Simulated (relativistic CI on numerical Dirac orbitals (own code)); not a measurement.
# The 78-electron sequence from Pt to Bk19+

Calculated at this level of theory: Dirac-Coulomb-Breit CI, KLI orbitals optimised for each configuration, a model potential for QED, unscaled Slater integrals (own radial code, finite nucleus).

Configurations in the expansion (outside the closed core [Kr] 4d10 4f14 5s2): 5p⁶5d¹⁰, 5p⁶5d⁹6s, 5p⁶5d⁹5f, 5p⁶5d⁹6p, 5p⁵5d¹⁰5f, 5p⁶5d⁹6d, 5p⁶5d⁹7s. Double excitations out of closed p, d and f shells are left out; levels of such configurations are missing from the list, as are those of other unlisted configurations, and high levels can miss mixing partners.

Energies above each ion's lowest level, in eV. Levels are followed by their leading LS label, which can pass from one level to another where the coupling changes.

```
  Ion  5p⁶5d⁹6s ³D3  5p⁶5d⁹6s ³D2  5p⁶5d⁹6s ³D1  5p⁶5d¹⁰ ¹S0  5p⁶5d⁹6s ¹D2
   Pt             0       0.41298        1.1899       1.2852        1.7595
  Au+         1.697        2.1689        3.1952            0        3.7826
 Hg2+             ?             ?             ?            ?             ?
 Tl3+         9.474        10.042        11.693            0        12.289
 Pb4+        14.019        14.626        16.646            0        17.244
 Bi5+        18.918        19.561        21.986            0        22.587
 Po6+        24.134        24.811        27.677            0        28.282
 At7+         29.64        30.348        33.693            0        34.302
 Rn8+        35.418        36.155        40.015            0         40.63
 Fr9+        41.444         42.21        46.625            0        47.246
Ra10+        47.707        48.501        53.509            0        54.139
Ac11+         54.19        55.011        60.654            0        61.292
Th12+        60.887        61.736        68.056            0        68.703
Pa13+        67.775         76.35        75.692            0        68.651
Cm18+         104.8        117.89        117.17            0        105.81
Bk19+        112.63        126.78        126.05            0        113.68
```

Problem. Fill in the row of Hg2+.

Solution. 5p⁶5d⁹6s ³D3 5.3376, 5p⁶5d⁹6s ³D2 5.8608, 5p⁶5d⁹6s ³D1 7.18, 5p⁶5d¹⁰ ¹S0 0, 5p⁶5d⁹6s ¹D2 7.7734 (eV).

In the calculation the lowest level changes from 5p⁶5d⁹6s ³D3 to 5p⁶5d¹⁰ ¹S0 at Au+.

Between Z = 90 and 97 the energy of 5p⁶5d⁹6s ³D3 follows a local power law Z^8.2. For orientation: electrostatic splittings inside a shell grow about linearly with the screened charge, excitations that change n as its square, and fine structure as its fourth power; written in Z itself the exponents are larger, since the screened charge grows faster in proportion.

The members near neutrality are the least accurate: they can be off by several eV, miss lower levels of configurations outside the list, or start from a wrong lowest level.

Timing: 16 timed runs behind this needed 0.45 to 0.69 s of wall time each (median 0.51 s), on one thread of AMD EPYC 9R45 (Zen 5). The hosts were shared, so the times are rough.
